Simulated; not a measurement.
Species: Zr+. Configuration: [Kr] 5s2 4d(up 1, down 0) (not the ground configuration).

Method: scalar-relativistic Kohn-Sham, PBEsol, spin-polarised, spherical densities, point nucleus; computed with a radial shooting solver on a logarithmic mesh with Libxc functionals.

Energy parts (eV):
total: -97857.782
kinetic: 100612.596
electron-nucleus: -235312.413
Hartree: 39876.544
exchange-correlation: -3034.509

Orbitals (lengths in bohr, moments of r in powers of bohr; <r^-3> diverges for s and p1/2; r(90%) holds 90 % of the orbital's charge):
| orbital | occ. | eigenvalue (eV) | <r^-3> | r(90%) | <r^4> | <r^2> |
|---|---|---|---|---|---|---|
| 1s down | 1 | -17823.39 | - | 0.0664 | 8.885e-06 | 0.001854 |
| 1s up | 1 | -17823.38 | - | 0.0664 | 8.885e-06 | 0.001854 |
| 2s up | 1 | -2478.600 | - | 0.251 | 0.001677 | 0.03120 |
| 2s down | 1 | -2478.512 | - | 0.251 | 0.001677 | 0.03120 |
| 2p up | 3 | -2211.862 | 2152 | 0.231 | 0.001203 | 0.02457 |
| 2p down | 3 | -2211.797 | 2152 | 0.231 | 0.001203 | 0.02456 |
| 3s up | 1 | -414.3818 | - | 0.679 | 0.09080 | 0.2414 |
| 3s down | 1 | -414.3296 | - | 0.679 | 0.09078 | 0.2414 |
| 3p up | 3 | -327.5200 | 346.2 | 0.700 | 0.1022 | 0.2492 |
| 3p down | 3 | -327.4623 | 346.2 | 0.700 | 0.1022 | 0.2492 |
| 3d up | 5 | -184.8718 | 45.05 | 0.728 | 0.1218 | 0.2479 |
| 3d down | 5 | -184.7856 | 45.05 | 0.728 | 0.1216 | 0.2478 |
| 4s up | 1 | -64.5147 | - | 1.76 | 4.149 | 1.653 |
| 4s down | 1 | -63.9538 | - | 1.76 | 4.111 | 1.645 |
| 4p up | 3 | -42.3309 | 46.10 | 2.01 | 7.053 | 2.105 |
| 4p down | 3 | -41.6858 | 46.52 | 2.01 | 7.000 | 2.095 |
| 4d up | 1 | -12.4333 | 2.963 | 3.19 | 44.41 | 4.829 |
| 4d down | 0 | -11.7278 | 2.943 | 3.25 | 47.91 | 4.966 |
| 5s up | 1 | -11.2608 | - | 4.72 | 213.7 | 11.97 |
| 5s down | 1 | -10.8769 | - | 4.80 | 228.4 | 12.36 |

The highest occupied level is 5s down at -10.877 eV. The configuration is held as typed, so some empty levels lie below it. Summed over all electrons, <r^2> = 49.73 bohr^2, which gives a Langevin (diamagnetic) susceptibility term of -39.4 x 10^-6 cm^3/mol.

Time and hardware: the calculation behind this needed 0.16 s (wall time) on one thread (processor not recorded).
